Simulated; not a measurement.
Computed with an electronic-structure code on PBE0-D4/def2-TZVP structures; ΔE is electronic, products minus reactants. CCSD(T)/CBS is the MP2 limit (def2-TZVPP, def2-QZVPP) plus CCSD(T) − MP2 in def2-TZVPP, frozen cores. DFT in def2-TZVPP. HSE06 is defined as in plane-wave codes. For Br, Ga outer-core shells are correlated without core-valence functions, which leaves a few kJ/mol of doubt a bond. Scalar relativity is left out up to krypton. One conformer a species, not always the lowest.

`F/C(Br)=C\[SiH3]` + `[OH][GaH][SH]` → `[SiH3][O][GaH][SH]` + `C=C(F)Br`  (ligand exchange at the Si–C bond)

```
        level  ΔE (kcal/mol)  difference from CCSD(T)/CBS
  LDA (SPW92)          -19.5                          3.4
       PBE-D4          -19.3                          3.6
    r2SCAN-D4          -21.8                          1.1
       B97M-V          -23.1                         -0.2
      PBE0-D4          -21.1                          1.8
     HSE06-D4          -21.0                          1.9
      ωB97X-V          -22.6                          0.3
     PBE-QIDH          -22.4                          0.5
       revPBE          -18.7                          4.2
         BLYP          -21.6                          1.3
      r2SCANh          -22.2                          0.7
      r2SCAN0          -22.8                          0.1
        HSE06          -20.8                          2.1
    CAM-B3LYP          -23.9                         -1.0
 MP2/def2-SVP          -21.2                          1.7
HF/def2-TZVPP          -28.0                         -5.1
  CCSD(T)/CBS          -22.9                            0
```

Largest T1 diagnostic among the species: 0.014.

In def2-TZVPP, CCSD(T) changes the Hartree–Fock value by +5.0 kcal/mol (the triples alone add +0.8 kcal/mol) and MP2 changes it by +5.3 kcal/mol. From r2SCAN to r2SCAN0 (25 % exact exchange), in def2-TZVPP and without D4, ΔE moves by −1.0 kcal/mol.

CCSD(T)/CBS has its own doubt, a few kJ/mol and more with outer-core shells, so smaller differences from it don't rank the levels.

Wall times of runs on species here (6 to 9 atoms): PBE-D4/def2-TZVPP single point (4 runs), 1.7 to 3.5 s each on 2 to 4 threads; CCSD(T)/def2-SVP single point (4 runs), 2.2 to 8.5 s each on 2 to 4 threads; CCSD(T)/def2-TZVPP single point (4 runs), 7 s to 1.8 min each on 2 to 4 threads, plus one NVIDIA H100 GPU for 2 of the runs; PBE0-D4/def2-TZVP vibrational analysis (3 runs), 51 s to 2.6 min each on 2 to 4 threads, plus one NVIDIA H100 GPU for one of the runs. They ran on AMD EPYC 7R13 or Intel Xeon Platinum 8488C (where recorded). Some hosts and some GPUs were shared with other jobs. The program was a development build.
